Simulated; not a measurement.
(Me)3Zr-O-SiH3 (C3H12OSiZr), 18 atoms. Hardware: 4 threads of Arm Neoverse V2 on a shared host.

In the def2 sets Zr takes a core potential; there is no spin–orbit coupling. Correlated methods freeze 9 core orbitals; core or outer-core shells of Zr are correlated, in sets that lack core-valence functions.

Task: How many basis functions does each of these runs have, and roughly what does it cost? CCSD(T)/def2-SVP, charge 0 singlet, energy, from earlier orbitals; PBE-D4/def2-SVP, charge 0 singlet, energy with a search over starts; revPBE-D4/def2-TZVP, charge 0 singlet, energy, from earlier orbitals; BLYP-D4/def2-TZVP, charge 1 doublet at the geometry of the charge 0 singlet, energy, from earlier orbitals; PBE-D4/def2-TZVPD, charge -1 doublet at the geometry of the charge 0 singlet, energy, from earlier orbitals; BLYP-D4/def2-TZVP, charge 0 singlet, energy, from earlier orbitals; PBE-D4/def2-TZVP, charge 0 triplet at the geometry of the charge 0 singlet, energy, from earlier orbitals; MP2/def2-TZVP, charge 0 singlet, energy, from earlier orbitals; PBE-D4/def2-TZVPD, charge 0 singlet, energy, from earlier orbitals; RPA@PBE/def2-TZVP, charge 0 singlet, energy, from earlier orbitals; PBE0-D4/def2-TZVP, charge 1 doublet at the geometry of the charge 0 singlet, energy; BLYP-D4/def2-TZVPD, charge 0 singlet, energy, from earlier orbitals.

Result: Other jobs shared the machine, so times can vary by a factor of up to 3. A dash marks memory too small to be measured apart from the calling script's.

```
                                                                                                        run  functions  fitting or Cholesky vectors  wall time  peak host memory (GiB)
                                        PBE-D4/def2-SVP, charge 0 singlet, energy with a search over starts        165                         1787      2.6 s                       –
                                       revPBE-D4/def2-TZVP, charge 0 singlet, energy, from earlier orbitals        273                         1792        3 s                       –
                                         BLYP-D4/def2-TZVP, charge 0 singlet, energy, from earlier orbitals        273                         1792      3.9 s                       –
                                             MP2/def2-TZVP, charge 0 singlet, energy, from earlier orbitals        273                         1973      4.4 s                    0.79
                                         PBE-D4/def2-TZVPD, charge 0 singlet, energy, from earlier orbitals        342                         1914      4.7 s                    0.61
                                        BLYP-D4/def2-TZVPD, charge 0 singlet, energy, from earlier orbitals        342                         1914      6.5 s                    0.61
 BLYP-D4/def2-TZVP, charge 1 doublet at the geometry of the charge 0 singlet, energy, from earlier orbitals        273                         1792        9 s                       –
                                         RPA@PBE/def2-TZVP, charge 0 singlet, energy, from earlier orbitals        273                         1973      9.5 s                    0.84
  PBE-D4/def2-TZVP, charge 0 triplet at the geometry of the charge 0 singlet, energy, from earlier orbitals        273                         1792       18 s                       1
                        PBE0-D4/def2-TZVP, charge 1 doublet at the geometry of the charge 0 singlet, energy        273                         1886       30 s                     1.7
PBE-D4/def2-TZVPD, charge -1 doublet at the geometry of the charge 0 singlet, energy, from earlier orbitals        342                         1914       41 s                     1.6
                                          CCSD(T)/def2-SVP, charge 0 singlet, energy, from earlier orbitals        165                         1687       61 s                       2
```
